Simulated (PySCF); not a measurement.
Gas-phase reaction: 4 GeH₄ + C₄H₈ (1-butene) → 4 CH₃GeH₃

Method: PySCF energies plus ideal-gas RRHO corrections (1 bar). S°(298 K) at PBE0/def2-TZVP differs from the NASA 1993 table for C₄H₈ (1-butene) (-15 J/mol/K); whether the harmonic model or the table's entry is off was not settled. † marks an energy on the PBE0/def2-TZVP geometry and frequencies; other levels use their own. MP2 freezes the core. 6-31G* has spherical d functions here. All species are closed-shell singlets. Ge: all electrons, no relativistic terms. MP2 isn't extrapolated to the basis-set limit; its ΔH°(298 K) is -164.6 kJ in def2-SVP and -209.4 kJ in def2-TZVPP. The harmonic model lacks anharmonicity and excited electronic states, which grow with temperature; levels with a mode under 35 cm⁻¹ are left out. Internal rotation in C₄H₈ (1-butene), CH₃GeH₃ is treated as a harmonic vibration of one conformer, which makes the entropy rough.

```json
[
 {"level": "HF/6-31G*", "ΔE electronic, kJ": "-171", "ΔH°(298 K), kJ": "-144", "ΔS°(298 K), J/K": "-87", "ΔG°(2000 K), kJ": "2"},
 {"level": "M06-2X/def2-TZVP†", "ΔE electronic, kJ": "-228", "ΔH°(298 K), kJ": "-203", "ΔS°(298 K), J/K": "-85", "ΔG°(2000 K), kJ": "-62"},
 {"level": "MP2/def2-TZVPP†", "ΔE electronic, kJ": "-235", "ΔH°(298 K), kJ": "-209", "ΔS°(298 K), J/K": "-85", "ΔG°(2000 K), kJ": "-68"},
 {"level": "PBE0/def2-QZVP†", "ΔE electronic, kJ": "-214", "ΔH°(298 K), kJ": "-189", "ΔS°(298 K), J/K": "-85", "ΔG°(2000 K), kJ": "-48"},
 {"level": "LDA/def2-TZVP†", "ΔE electronic, kJ": "-216", "ΔH°(298 K), kJ": "-190", "ΔS°(298 K), J/K": "-85", "ΔG°(2000 K), kJ": "-49"},
 {"level": "ωB97X-V/def2-TZVP†", "ΔE electronic, kJ": "-212", "ΔH°(298 K), kJ": "-187", "ΔS°(298 K), J/K": "-85", "ΔG°(2000 K), kJ": "-46"}
]
```
ΔH° is lowest at MP2/def2-TZVPP† and highest at HF/6-31G*. No reference value is set beside these.
